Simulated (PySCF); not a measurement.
# [Ag(CO)4]2+: multiplets, ligand field and magnetism

[Ag(CO)4]2+: Ag(II) (d9), charge +2. The structure is a PBE0-D3(BJ)/def2-SVP, IEF-PCM water geometry optimised for multiplicity 2; coordination nearly square planar, point group D2d, metal–donor distances 2.20 Å.

The d shell alone is too small an active space for [Ag(CO)4]2+ (an active orbital has only 0.66 squared overlap with the free ion's shell): its levels, fitted parameters, g values and moments show what this model gives and aren't sound predictions.

```
9

Ag    0.000    0.000    0.000
C     2.197    0.000   -0.023
O     3.313    0.000   -0.038
C    -2.197    0.000   -0.023
O    -3.313    0.000   -0.038
C     0.000    2.197    0.023
O     0.000    3.313    0.038
C     0.000   -2.197    0.023
O     0.000   -3.313    0.038
```

Method (PySCF 2.14, density fitting): CASSCF(9,5) with orbitals averaged over all microstates of the shell, strongly contracted NEVPT2 on the averaged canonical orbitals; basis x2c-TZVPall on the metal, x2c-SVPall elsewhere; spin-free X2C; IEF-PCM water; spin-orbit coupling by state interaction with the mean-field operator over all roots.

Spin-free states:

| 2S+1 | deg. | symmetry | free-ion term | CASSCF / cm⁻¹ | NEVPT2 / cm⁻¹ | f(ED) | occupations |
| --- | --- | --- | --- | --- | --- | --- | --- |
| 2 | 1 | 2B2 | 2D 1.00 | 0 | 0 | – | 2.0 2.0 2.0 2.0 1.0 |
| 2 | 1 | 2A1 | 2D 1.00 | 17841 | 23319 | 4.3e-06 | 2.0 2.0 2.0 1.0 2.0 |
| 2 | 2 | 2E | 2D 1.00 | 22198 | 28759 | 3.1e-06 | 2.0 1.5 1.5 2.0 2.0 |
| 2 | 1 | 2B1 | 2D 1.00 | 23037 | 29740 | 0 | 1.0 2.0 2.0 2.0 2.0 |

Energies are counted from the ground state at NEVPT2 level. Weights follow the labels. f(ED) is the electric-dipole oscillator strength from the ground state at the fixed geometry, without vibronic coupling; occupations, where given, run over the ligand-field orbitals from the lowest.

Magnetism:

The ground doublet has g = 2.080, 2.080, 2.318. μeff is 1.89 μB at 300 K and 1.87 μB at 10 K; the spin-only value is 1.73 μB.

```csv
T / K,χT / cm³ K mol⁻¹,μeff / μB
2,0.439,1.87
5,0.439,1.87
10,0.439,1.87
20,0.439,1.87
30,0.439,1.87
50,0.440,1.88
75,0.440,1.88
100,0.441,1.88
150,0.442,1.88
200,0.443,1.88
250,0.444,1.88
300,0.445,1.89
```

Powder magnetisation at 2 K: 0.19 μB at 0.5 T, 0.38 μB at 1 T, 0.67 μB at 2 T, 0.86 μB at 3 T, 1.02 μB at 5 T, 1.07 μB at 7 T.

Ligand-field fit:



```json
{"orbital": "1", "CASSCF / cm⁻¹": "0", "NEVPT2 / cm⁻¹": "0", "metal share": "0.98", "main function": "xy 1.00"}
{"orbital": "2", "CASSCF / cm⁻¹": "839", "NEVPT2 / cm⁻¹": "981", "metal share": "0.99", "main function": "degenerate set"}
{"orbital": "3", "CASSCF / cm⁻¹": "839", "NEVPT2 / cm⁻¹": "981", "metal share": "0.99", "main function": "degenerate set"}
{"orbital": "4", "CASSCF / cm⁻¹": "5196", "NEVPT2 / cm⁻¹": "6421", "metal share": "0.93", "main function": "z2 1.00"}
{"orbital": "5", "CASSCF / cm⁻¹": "23037", "NEVPT2 / cm⁻¹": "29740", "metal share": "0.81", "main function": "x2-y2 1.00"}
```

Angular-overlap fit (NEVPT2, isotropic π): CO eσ = 9266, eπ = -487; eds = 1197 cm⁻¹ (rms 0).

ζ = 1675 cm⁻¹, against 1770 for the free ion.

NEVPT2 lifts 2A1 from 17841 to 23319 cm⁻¹; on the d shell alone such lifts tend to overshoot.

The job took 14 s on one thread of AMD EPYC 9R14 (shared host), with 175 basis functions and a peak of 0.72 GiB, launched as `OMP_NUM_THREADS=1 python lf_run.py task.json out`.
